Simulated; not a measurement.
Computed order of ionisation of livermorium. At each step one electron was removed from each of the four highest sub-shells of the ion before, moves of one valence electron (up to charge 6) and the configuration listed by NIST were tried, and the lowest configuration was kept. Level of theory: Dirac Kohn-Sham, PBE, spin-unpolarised, spherical densities, finite nucleus; Fermi nuclear charge, rms radius of each element as measured or else 0.836 A^(1/3) + 0.57 fm (a radial shooting solver on a logarithmic mesh with Libxc functionals). Sub-shells are occupied by j as written (lower j first in brackets).

| species | lowest configuration found | margin to the next tried (eV) | IE (eV) |
|---|---|---|---|
| Lv14+ | [Rn] 5f14 6d(3/2: 2, 5/2: 0) | 60.864 | 244.05 |
| Lv15+ | [Rn] 5f14 6d(3/2: 1, 5/2: 0) | 61.815 | 263.78 |
| Lv16+ | [Rn] 5f14 | 62.761 | 347.52 |
| Lv17+ | [Hg] 5f14 6p(1/2: 2, 3/2: 3) | 60.998 | 369.86 |
| Lv18+ | [Hg] 5f14 6p(1/2: 2, 3/2: 2) | 64.238 | 392.46 |
| Lv19+ | [Hg] 5f14 6p(1/2: 2, 3/2: 1) | 67.586 | 415.29 |
| Lv20+ | [Hg] 5f14 6p(1/2: 2, 3/2: 0) | 71.039 | 512.97 |
| Lv21+ | [Hg] 5f(5/2: 6, 7/2: 7) 6p(1/2: 2, 3/2: 0) | 6.560 | 547.39 |
| Lv22+ | [Hg] 5f(5/2: 6, 7/2: 6) 6p(1/2: 2, 3/2: 0) | 1.940 | 579.58 |
| Lv23+ | [Hg] 5f(5/2: 6, 7/2: 6) 6p(1/2: 1, 3/2: 0) | 2.827 | 607.34 |
| Lv24+ | [Hg] 5f(5/2: 6, 7/2: 6) | 5.742 | 644.09 |
| Lv25+ | [Hg] 5f(5/2: 6, 7/2: 5) | 10.162 | 680.53 |
| Lv26+ | [Hg] 5f(5/2: 6, 7/2: 4) | 10.401 | 717.51 |
| Lv27+ | [Hg] 5f(5/2: 6, 7/2: 3) | 10.644 | 755.04 |

Spin polarisation and multiplet splitting are left out, so open shells lie too high by an amount that depends on their filling.

Timing: 15 timed runs behind this took 0.23 to 0.27 s of wall time each (median 0.25 s), on one thread (processor not recorded).
